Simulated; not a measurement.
A set of 12 reactions (group exchange), with CCSD(T)/CBS values in kJ/mol:

```
                                                               reaction     ΔE
   `CC(=N)[SeH]` + `[F][SnH2][SH]` → `[CH3][SnH]([F])[SH]` + `N=C[SeH]`  -13.7
               `N[SiH](O)Br` + `CCN=C=CO` → `CC[Si](N)(O)Br` + `N=C=CO`  -54.3
                                        `CCCBO` + `BC` → `CBCBO` + `CC`  -67.0
      `C=C[Si](N)(O)O` + `C=N[SiH2]N` → `N[SiH2][Si](N)(O)O` + `C=CN=C`   97.3
                           `BC(F)Cl` + `C[SiH3]` → `BC(F)C[SiH3]` + HCl   -7.2
                  `C=C(F)B(O)F` + `COC(F)F` → `COB(O)F` + `C=C(F)C(F)F`  -99.2
              `C=C([SeH])B[SiH3]` + `NCF` → `NC[SeH]` + `C=C(F)B[SiH3]`   37.5
                                `OC(S)=[Se]` + CH₄ → `CC(S)=[Se]` + H₂O    3.2
                    `[SH][SnH2][Cl]` + CH₃OH → `O[CH2][SnH2][SH]` + HCl  115.7
                        `O=CCCBr` + `[AlH3]` → `[AlH2][CH2]CBr` + `C=O`   -7.3
`[OH][GeH]([OH])[O][SiH3]` + SiH₄ → `[OH][GeH]([OH])[SiH3]` + `O[SiH3]`   62.3
              `C[SiH](F)[SnH3]` + `C=C=C` → `C=C=C[SiH](C)F` + `[SnH4]`   -4.0
```

Calculated with an electronic-structure code (gas phase, PBE0-D4/def2-TZVP geometries, no zero-point term in ΔE). CCSD(T)/CBS is the MP2 limit (def2-TZVPP, def2-QZVPP) plus CCSD(T) − MP2 in def2-TZVPP, frozen cores. This one scheme is used for every species. DFT in def2-TZVPP. B3LYP here is the variant with VWN-RPA as its local correlation; programs differ in this. Elements past krypton have def2 core potentials. For Br, Ge, Se, Sn outer-core shells are correlated without core-valence functions, which leaves a few kJ/mol of doubt a bond. Scalar relativity is left out up to krypton. One conformer a species, not always the lowest. Close contacts that the SMILES don't draw, and that count in the energies: Cl···B 2.15 Å in `BC(F)Cl`.

Q: Give the mean, mean absolute and largest difference (level minus CCSD(T)/CBS, kJ/mol) for: PBE-D4, PBE0-D4, ωB97M-V, PBE, PBE0, B3LYP, HF/def2-TZVPP, MP2/def2-TZVPP, SCS-MP2/def2-TZVPP, CCSD/def2-TZVPP, HF/def2-QZVPP, HF/CBS(def2), MP2/CBS(def2), CCSD/CBS(def2). (Estimate.)

A: Computed: 
```json
{"level": "PBE-D4", "mean": "-0.8", "mean absolute": "11.0", "largest": "-30.3"}
{"level": "PBE0-D4", "mean": "0.1", "mean absolute": "6.8", "largest": "-19.2"}
{"level": "ωB97M-V", "mean": "1.8", "mean absolute": "5.0", "largest": "17.0"}
{"level": "PBE", "mean": "-0.1", "mean absolute": "12.5", "largest": "-30.6"}
{"level": "PBE0", "mean": "0.8", "mean absolute": "8.3", "largest": "-19.2"}
{"level": "B3LYP", "mean": "2.5", "mean absolute": "7.7", "largest": "21.5"}
{"level": "HF/def2-TZVPP", "mean": "8.6", "mean absolute": "13.5", "largest": "36.5"}
{"level": "MP2/def2-TZVPP", "mean": "1.2", "mean absolute": "3.7", "largest": "-10.5"}
{"level": "SCS-MP2/def2-TZVPP", "mean": "2.6", "mean absolute": "4.3", "largest": "13.6"}
{"level": "CCSD/def2-TZVPP", "mean": "0.9", "mean absolute": "3.2", "largest": "8.3"}
{"level": "HF/def2-QZVPP", "mean": "8.7", "mean absolute": "13.8", "largest": "38.2"}
{"level": "HF/CBS(def2)", "mean": "8.7", "mean absolute": "13.9", "largest": "38.5"}
{"level": "MP2/CBS(def2)", "mean": "0.5", "mean absolute": "2.9", "largest": "7.7"}
{"level": "CCSD/CBS(def2)", "mean": "0.3", "mean absolute": "1.9", "largest": "4.8"}
```

The largest T1 diagnostic in the set is 0.017, for `OC(S)=[Se]` (customary mark 0.02).

CCSD(T)/CBS is a level of theory with its own doubt, and the functionals carry their triple-zeta basis error, so these figures describe this set and don't rank the functionals.

Wall-clock times of runs on species here (2 to 14 atoms): PBE-D4/def2-TZVPP single point (47 runs), 0.25 to 7.5 s each on 2 to 4 threads, plus one NVIDIA H100 GPU for 3 of the runs; B97M-V/def2-TZVPP single point (33 runs), 0.55 to 19 s each on 2 to 4 threads; CCSD(T)/def2-QZVPP single point (12 runs), 0.95 s to 4.8 min each on 2 to 4 threads, plus one NVIDIA H100 GPU for 3 of the runs; MP2/def2-QZVPP single point (34 runs), 4.3 to 61 s each on 2 to 4 threads, plus one NVIDIA H100 GPU for 4 of the runs; PBE0-D4/def2-TZVP relaxation (47 runs), 0.65 s to 4.3 min each on 2 to 4 threads, plus one NVIDIA H100 GPU for 5 of the runs; PBE0-D4/def2-TZVP vibrational analysis (33 runs), 0.8 s to 5.4 min each on 2 to 4 threads, plus one NVIDIA H100 GPU for one of the runs. They ran on various AMD EPYC, Arm Neoverse and Intel Xeon processors (where recorded). Some hosts and some GPUs were shared, and the program was a development build.
